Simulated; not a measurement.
Correlation energies from several functionals, in hartree. Species: Tc [Kr] 4d5 5s2; Li2+ 1s1; Kr3+ [Ar] 3d10 4s2 4p3. All-electron calculation, non-relativistic Kohn-Sham, exchange-only B88, spin-polarised, spherical densities, point nucleus. Program: a radial shooting solver on a logarithmic mesh with Libxc functionals. Every spin shell is full or empty, so the densities are truly spherical. Functionals are evaluated on that one density, not self-consistently.

functional       Tc        Li2+     Kr3+
PW92        -3.9336   -0.034153  -3.0849
PZ          -3.9259   -0.034279  -3.0789
Wigner      -2.1771           0  -1.6967
Chachiyo    -3.8745   -0.033811  -3.0394
PBEsol      -2.4407  -0.0085624  -1.8645
LYP         -2.0757           0  -1.6221
P86         -2.4412   0.0044592  -1.8542
PW91        -2.3218  -0.0076932  -1.7736
AM05        -3.6508   -0.029822  -2.8533
revTPSS     -2.1748           0  -1.6540
SCAN        -2.1577           0  -1.6330
Tao-Mo      -2.0599           0  -1.5569

Timing: 3 timed runs behind this needed 0.04 to 0.2 s of wall time each, on one thread (processor not recorded).
